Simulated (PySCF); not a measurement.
Identify the unknown among the candidates.

All candidates are C7H16N (charge +1).

* NMR, other nuclei: isotropic shieldings of nuclei other than C and H, by class: 198 (1 N) ppm [GIAO PBE0/pcSseg-1]
* 1H NMR: chemical shifts (computed TMS as zero) by class: 3.16 (4 H), 3.06 (6 H), 2.10 (4 H), 1.89 (2 H) ppm [GIAO PBE0/pcSseg-1]
* Rotational structure: rotational constants A, B, C: 3.148, 1.764, 1.544 GHz [GFN2-xTB]
* 13C NMR: chemical shifts (computed TMS as zero) by class: 64.8 (2 C), 52.5 (2 C), 24.5 (1 C), 24.2 (2 C) ppm [GIAO PBE0/pcSseg-1]

The electronic properties come from PySCF, for the isolated species, density fitting. Levels stand in brackets. Geometry: GFN2-xTB, one conformer, isolated ion. NMR values are class means; diastereotopic atoms form classes of their own.

Question: Which candidate is it?
A. `C[N+]1(C)CCCCC1`
B. `C=C(C)C[N+](C)(C)C`
C. `C[N+](C)=CC(C)(C)C`
D. `C[NH2+]CC1CCCC1`

Answer: A. It is `C[N+]1(C)CCCCC1`. Numbering: `[CH3:1][N+:2]1([CH3:3])[CH2:4][CH2:5][CH2:6][CH2:7][CH2:8]1`. 7 carbons fall into 4 classes; from least to most shielded: ring sp3 carbon bound to nitrogen [C4/C8] (64.8 ppm, 2 C), N-methyl carbon [C1/C3] (52.5 ppm, 2 C, up to 11.1 ppm apart in this geometry), ring CH2 carbon [C6] (24.5 ppm), ring CH2 carbon [C5/C7] (24.2 ppm, 2 C). Hydrogen classes from least to most shielded: 4 H on 2 like atoms (sp3 carbon bound to nitrogen), C4/C8 (3.16 ppm), 6 H on 2 N-methyl carbons, C1/C3 (3.06 ppm, a mean of values up to 1.1 ppm apart in this geometry), 4 H on 2 ring CH2 carbons, C5/C7 (2.10 ppm), 2 H on a ring CH2 carbon, C6 (1.89 ppm, a mean of values up to 0.8 ppm apart in this geometry). The other shieldings belong to: 198 ppm, ammonium nitrogen [N2]. The optimised geometry has point group Cs and is an asymmetric top.

The others, at the same levels:
- `C[N+](C)=CC(C)(C)C` fails: it has 5 carbon classes against 4; its computed 13C shifts are 205.3 (1 C), 53.7 (1 C), 42.4 (1 C), 41.1 (1 C), 28.1 (3 C) ppm, 1H shifts are 8.33 (1 H), 3.87 (3 H), 3.77 (3 H), 1.60 (9 H) ppm and smallest rotational constant is 1.184 GHz (against 1.544 GHz).
- `C[NH2+]CC1CCCC1` fails: it has 5 carbon classes against 4; its computed 13C shifts are 62.3 (1 C), 43.7 (1 C), 37.3 (1 C), 34.1 (2 C), 26.0 (2 C) ppm, 1H shifts are 4.56 (2 H), 3.33 (3 H), 3.27 (2 H), 2.36 (2 H), 2.15 (2 H), 1.96 (2 H), 1.72 (1 H), 1.19 (2 H) ppm and rotational constant A is 5.230 GHz (against 3.148 GHz).
- `C=C(C)C[N+](C)(C)C` fails: it has 5 carbon classes against 4; its computed 13C shifts are 140.9 (1 C), 140.1 (1 C), 71.8 (1 C), 52.9 (3 C), 28.2 (1 C) ppm, 1H shifts are 6.54 (1 H), 5.85 (1 H), 3.58 (2 H), 3.07 (9 H), 2.29 (3 H) ppm and smallest rotational constant is 1.255 GHz (against 1.544 GHz).

Each candidate is one conformer, not necessarily the lowest. The conformers computed, where there is a choice (atom-mapped SMILES and torsion angles):
- `[CH3:1][N+:2]([CH3:3])=[CH:4][C:5]([CH3:6])([CH3:7])[CH3:8]`: N2–C4–C5–C6 -163°
- `[CH2:1]=[C:2]([CH3:3])[CH2:4][N+:5]([CH3:6])([CH3:7])[CH3:8]`: C1–C2–C4–N5 85°, C2–C4–N5–C6 -65°

The conformers of `C[N+]1(C)CCCCC1` and `C[NH2+]CC1CCCC1` aren't listed.

Run times: 4 timed runs behind this (PBE0/pcSseg-1 NMR shielding; inputs of 24 atoms) needed 39 to 55 s of wall time each, on one thread of Arm Neoverse V2 (where recorded). Some hosts were shared with other jobs, which can slow a run.
